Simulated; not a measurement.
The numbers below are computed, except where a source is named.
Sn26+, configuration [Ne] 3p6 3d8 (not the ground configuration).

Level of theory: scalar-relativistic Kohn-Sham, TASK exchange with Perdew-Wang LDA correlation, spin-polarised, spherical densities, finite nucleus; open shells are filled with parallel spins first (spin-orbit coupling, left out, can overturn this in heavy ions); meta-GGA in the generalised Kohn-Sham scheme; Fermi nuclear charge, rms radius 4.6519 fm (a radial shooting solver on a logarithmic mesh with Libxc functionals).

Energy parts (hartree):
part                        energy
total                  -5752.74974
kinetic                 6017.47238
electron-nucleus      -12985.32136
Hartree                 1343.50021
exchange-correlation    -128.40098

Orbitals (lengths in bohr, moments of r in powers of bohr; r(max) is where P^2 peaks):
| orbital | occ. | eigenvalue (hartree) | r(max) | <r^2> | <r^4> |
|---|---|---|---|---|---|
| 1s up | 1 | -1106.341 | 0.01878 | 0.001145 | 3.419e-06 |
| 1s down | 1 | -1106.341 | 0.01878 | 0.001144 | 3.418e-06 |
| 2s up | 1 | -198.7924 | 0.1059 | 0.01847 | 0.0005842 |
| 2s down | 1 | -198.5123 | 0.1059 | 0.01844 | 0.0005826 |
| 2p up | 3 | -182.3666 | 0.08475 | 0.01455 | 0.0004181 |
| 2p down | 3 | -182.1533 | 0.08469 | 0.01452 | 0.0004164 |
| 3p up | 3 | -59.04809 | 0.2915 | 0.1173 | 0.02123 |
| 3p down | 3 | -58.73953 | 0.2918 | 0.1178 | 0.02142 |
| 3d up | 5 | -51.16752 | 0.2387 | 0.09753 | 0.01640 |
| 3d down | 3 | -50.76318 | 0.2393 | 0.09825 | 0.01667 |

The highest occupied level is 3d down at -1381.3 eV. Spin moment in Bohr magnetons: 2. The spin density at the nucleus is -20.93 e/bohr^3 (1s -0.42, 2s -20.51). The density falls to 0.001 e/bohr^3 at r = 0.99 bohr. The electron density at the nucleus is 1.924e+05 e/bohr^3 (large components only). Summed over all electrons, <r^2> = 1.614 bohr^2, which gives a Langevin (diamagnetic) susceptibility term of -1.28 x 10^-6 cm^3/mol.

Run on one thread of a shared host, so times are rough (Arm Neoverse V2): 0.1 s of CPU time, 0.1 s wall, 13 iterations on 2189 mesh points.
